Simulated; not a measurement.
Values are calculated unless marked as measured or tabulated.
Rf+, configuration [Rn] 5f14 6d1 7s2. Code: a radial shooting solver on a logarithmic mesh with Libxc functionals. Model: Dirac Kohn-Sham, OLYP, spin-unpolarised, spherical densities, finite nucleus; open shells fill j = l - 1/2 first; Fermi nuclear charge, rms radius 5.95 fm (estimated from 0.836 A^(1/3) + 0.57 fm).

Normalised radial functions P(r) = r R(r) (large component), r in bohr:

```
   r/bohr * 6d5/2 (the largest magnitude, 0.634, reaches the edge; | marks zero)
0.0007768                             *
 0.001245                             *
 0.001997                             *
 0.003201                             *
 0.005132                             *
 0.008228                             *
  0.01319                             *
  0.02115                             |*
   0.0339                             |  *
  0.05435                             |    *
  0.08784                             |     *
   0.1408                            *|
   0.2258                     *       |
   0.3619                             | *
   0.5803                             |           *
   0.9303                        *    |
    1.491   *                         |
    2.391  *                          |
    3.833              *              |
    6.146                         *   |
    9.853                             *
```

6d5/2 (empty): eigenvalue -8.576 eV, 3 radial nodes at r = 0.134, 0.346, 0.853 bohr, <r> = 2.54 bohr, 90 % of the charge inside 3.98 bohr.

The run behind this took 0.2 s (wall time) on one thread (processor not recorded).
